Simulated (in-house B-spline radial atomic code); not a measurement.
Configurations of the bohrium ion Bh⁷⁺, with energies counted from [Rn] 5f14. Method: Dirac-Hartree-Fock, average of configuration, Fermi nucleus of rms radius 5.97332 fm. Calculated with an all-electron radial atomic-structure program (B-spline basis). Energies include first-order Breit, QED and recoil terms.

Occupations are held fixed; configurations that lie above the ionisation limit could autoionise.

```csv
configuration,E - E(ref) (eV),highest orbital,its <r> (bohr)
[Xe] 4f14 5d10 5f14 6s2 (6p1/2)1 (6p3/2)4 (6f5/2)1,108.19,6f5/2,2.494
[Xe] 4f14 5d10 5f14 6s2 (6p1/2)1 (6p3/2)4 (7d5/2)1,112.44,7d5/2,3.226
[Rn] (5f5/2)6 (5f7/2)7 (9f5/2)1,112.72,9f5/2,8.939
[Rn] (5f5/2)5 (5f7/2)8 (9g7/2)1,122.42,9g7/2,13.07
[Xe] 4f14 (5d3/2)4 (5d5/2)5 5f14 6s2 6p6 (10p3/2)1,287.45,10p3/2,8.655
[Xe] (4f5/2)6 (4f7/2)7 5d10 5f14 6s2 6p6 7s1,816.24,7s1/2,2.118
[Xe] (4f5/2)5 (4f7/2)8 5d10 5f14 6s2 6p6 (10p1/2)1,903.15,10p1/2,8.139
```

**Question.** Order these further configurations by energy, lowest first.
A. [Rn] (5f5/2)6 (5f7/2)7 10s1
B. [Xe] (4f5/2)5 (4f7/2)8 5d10 5f14 6s2 6p6 9s1
C. [Xe] 4f14 (5d3/2)4 (5d5/2)5 5f14 6s2 6p6 (6d3/2)1
D. [Rn] (5f5/2)5 (5f7/2)8 (6d3/2)1
E. [Xe] 4f14 5d10 5f14 6s2 (6p1/2)1 (6p3/2)4 (10g9/2)1

**Answer.** D (43.658 eV), A (108.28 eV), E (150.29 eV), C (215.77 eV), B (892.79 eV).

**Question.** How far above the reference does [Xe] 4f14 5d10 5f14 (5g7/2)1 6s2 (6p1/2)2 (6p3/2)3 lie?

**Answer.** 91.878 eV; its least bound orbital is 5g7/2 with <r> = 3.188 bohr.

**Question.** How far above the reference does [Xe] 4f14 (5d3/2)3 (5d5/2)6 5f14 6s2 6p6 (9g7/2)1 lie?

**Answer.** 317.3 eV; its least bound orbital is 9g7/2 with <r> = 13.03 bohr.

Time and hardware: 15 timed runs behind this took 2.2 to 3 s of wall time each (median 2.5 s), on one thread (processor not recorded).
